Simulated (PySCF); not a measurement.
## Ionisation energy of No⁷⁰⁺ by level of theory

No⁷⁰⁺ [Ar] 3d10 4s2 4p2 (3P) → No⁷¹⁺ [Ar] 3d10 4s2 4p1 (2P), as a difference of total energies. Calculation: PySCF 2.14, in an uncontracted even-tempered set (17 s from 12 bohr⁻², ratio 2.5; 14 p from 16 bohr⁻², ratio 2.5; 7 d from 29 bohr⁻², ratio 2.5; 4 f from 75 bohr⁻², ratio 2.7; 4 g from 110 bohr⁻², ratio 2.7); scalar relativity by spin-free X2C-1e. Correlated levels: outer shells: [Ne] frozen; virtual orbitals above 40 to 60 times the deepest correlated orbital energy dropped. The calculations carry no spin-orbit coupling.

```
                method  ionisation energy (eV)
                   UHF                  5360.3
                   LDA                  5362.8
                   PBE                  5362.2
                  PBE0                  5362.1
                r2SCAN                  5362.4
                 M06-L                  5360.4
             BHandHLYP                  5362.4
    MP2 (outer shells)                  5361.5
SCS-MP2 (outer shells)                  5361.3
```

Spin-orbit coupling is strong in these open shells (close to jj coupling). The scalar numbers leave it out and a first-order estimate fails, so it can dominate the gap to the real levels.

Breit and QED terms and the two-electron picture change are absent.

For comparison: 5750 ± 60 eV (theoretical estimate listed by NIST; NIST Atomic Spectra Database, ionization energies).
